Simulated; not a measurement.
No XXV, configuration [Xe] 4f14 5d10. Method: non-relativistic Kohn-Sham, TPSS, spin-polarised, spherical densities, point nucleus; meta-GGA in the generalised Kohn-Sham scheme; relativity is left out, which matters for an element this heavy; computed with a radial shooting solver on a logarithmic mesh with Libxc functionals.

Normalised radial functions P(r) = r R(r), r in bohr:

| r | 5d |
|---|---|
| 0.001845 | 0.0001 |
| 0.002114 | 0.0002 |
| 0.002403 | 0.0003 |
| 0.002753 | 0.0004 |
| 0.003154 | 0.0006 |
| 0.003585 | 0.0008 |
| 0.004107 | 0.0012 |
| 0.004668 | 0.0018 |
| 0.005348 | 0.0026 |
| 0.006078 | 0.0037 |
| 0.006963 | 0.0055 |
| 0.007914 | 0.0078 |
| 0.009067 | 0.0112 |
| 0.01031 | 0.0158 |
| 0.01181 | 0.0226 |
| 0.01342 | 0.0314 |
| 0.01537 | 0.0442 |
| 0.01761 | 0.0616 |
| 0.02002 | 0.0834 |
| 0.02293 | 0.1137 |
| 0.02607 | 0.1502 |
| 0.02986 | 0.1986 |
| 0.03394 | 0.2539 |
| 0.03889 | 0.3225 |
| 0.0442 | 0.3944 |
| 0.05063 | 0.4741 |
| 0.05755 | 0.5449 |
| 0.06593 | 0.6047 |
| 0.07554 | 0.6335 |
| 0.08585 | 0.6167 |
| 0.09836 | 0.5365 |
| 0.1118 | 0.3926 |
| 0.1281 | 0.1673 |
| 0.1456 | -0.0981 |
| 0.1668 | -0.4020 |
| 0.1895 | -0.6606 |
| 0.2172 | -0.8442 |
| 0.2468 | -0.8779 |
| 0.2828 | -0.7292 |
| 0.3214 | -0.4164 |
| 0.3682 | 0.0548 |
| 0.4218 | 0.5828 |
| 0.4794 | 1.0345 |
| 0.5493 | 1.3687 |
| 0.6243 | 1.4885 |
| 0.7153 | 1.4031 |
| 0.8129 | 1.1729 |
| 0.9314 | 0.8497 |
| 1.059 | 0.5506 |
| 1.213 | 0.3001 |
| 1.378 | 0.1454 |
| 1.579 | 0.0559 |
| 1.795 | 0.0187 |
| 2.056 | 0.0046 |

5d: eigenvalue -695.63 eV, 2 radial nodes at r = 0.139, 0.363 bohr, <r> = 0.657 bohr, 90 % of the charge inside 0.931 bohr.

The run behind this took 0.3 s (wall time) on one thread (processor not recorded).
